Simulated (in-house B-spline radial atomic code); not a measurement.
Ionisation energies along the 53-electron series, configuration [Kr] 4d10 4f7, as differences of self-consistent energies. NIST's values go from ground level to ground level; the uncertainty of those that are theory runs from under 0.1 % in few-electron ions to several per cent in heavy many-electron ones. Computed with a B-spline radial code for spherical atoms: non-relativistic Hartree-Fock, average of the configuration, point nuclei.

This level leaves out relativity, spin-orbit splitting included, which matters for heavy ions.

| ion | configuration after | ionisation energy (eV) | IE/(q+1)² (eV) | -ε less Coulomb ΔSCF (eV) | tabulated value (eV) | tabulated kind | computed minus tabulated (eV) |
| --- | --- | --- | --- | --- | --- | --- | --- |
| Er15+ | [Kr] 4d10 4f6 | 330.8 | 1.2921 | 2.8452 | 345 | tabulated theory | -14.2 |
| Tm16+ | [Kr] 4d10 4f6 | 370.7 | 1.2827 | 2.8709 | 387 | tabulated theory | -16.3 |
| Yb17+ | [Kr] 4d10 4f6 | 412.5 | 1.2732 | 2.8956 | 431 | tabulated theory | -18.5 |
| Lu18+ | [Kr] 4d10 4f6 | 456.2 | 1.2637 | 2.9193 | 476 | tabulated theory | -19.8 |
| Hf19+ | [Kr] 4d10 4f6 | 501.7 | 1.2543 | 2.9419 | 520 | tabulated theory | -18.3 |
| Ta20+ | [Kr] 4d10 4f6 | 549.1 | 1.2451 | 2.9635 | 570 | tabulated theory | -20.9 |
| W21+ | [Kr] 4d10 4f6 | 598.3 | 1.2361 | 2.9841 | 594.5 | semi-empirical | 3.8 |
| Re22+ | [Kr] 4d10 4f6 | 649.3 | 1.2274 | 3.0037 | 670 | tabulated theory | -20.7 |
| Os23+ | [Kr] 4d10 4f6 | 702.1 | 1.2189 | 3.0224 | 720 | tabulated theory | -17.9 |
| Ir24+ | [Kr] 4d10 4f6 | 756.7 | 1.2106 | 3.0402 | 770 | tabulated theory | -13.3 |
| Pt25+ | [Kr] 4d10 4f6 | 813.0 | 1.2027 | 3.0571 | 820 | tabulated theory | -7.0 |
| Au26+ | [Kr] 4d10 4f6 | 871.2 | 1.195 | 3.0733 | 870 | tabulated theory | 1.2 |
| Hg27+ | [Kr] 4d10 4f6 | 931.1 | 1.1876 | 3.0887 | 930 | tabulated theory | 1.1 |
| Tl28+ | [Kr] 4d10 4f6 | 992.8 | 1.1805 | 3.1035 | 990 | tabulated theory | 2.8 |
| Pb29+ | [Kr] 4d10 4f6 | 1056.2 | 1.1736 | 3.1176 | 1050 | tabulated theory | 6.2 |
| Bi30+ | [Kr] 4d10 4f6 | 1121.5 | 1.167 | 3.131 | 1120 | tabulated theory | 1.5 |
| Po31+ | [Kr] 4d10 4f6 | 1188.4 | 1.1606 | 3.144 | 1180 | tabulated theory | 8.4 |
| At32+ | [Kr] 4d10 4f6 | 1257.1 | 1.1544 | 3.1563 | 1250 | tabulated theory | 7.1 |
| Rn33+ | [Kr] 4d10 4f6 | 1327.6 | 1.1485 | 3.1682 | 1310 | tabulated theory | 17.6 |
| Fr34+ | [Kr] 4d10 4f6 | 1399.8 | 1.1427 | 3.1796 | 1380 | tabulated theory | 19.8 |
| Ra35+ | [Kr] 4d10 4f6 | 1473.8 | 1.1372 | 3.1906 | 1460 | tabulated theory | 13.8 |
| Ac36+ | [Kr] 4d10 4f6 | 1549.5 | 1.1318 | 3.2012 | 1530 | tabulated theory | 19.5 |
| Th37+ | [Kr] 4d10 4f6 | 1626.9 | 1.1267 | 3.2113 | 1600 | tabulated theory | 26.9 |
| Pa38+ | [Kr] 4d10 4f6 | 1706.1 | 1.1217 | 3.2211 | 1670 | tabulated theory | 36.1 |

Cost: 48 timed runs behind this needed 0.06 to 0.32 s of wall time each (median 0.09 s), on one thread (processor not recorded).
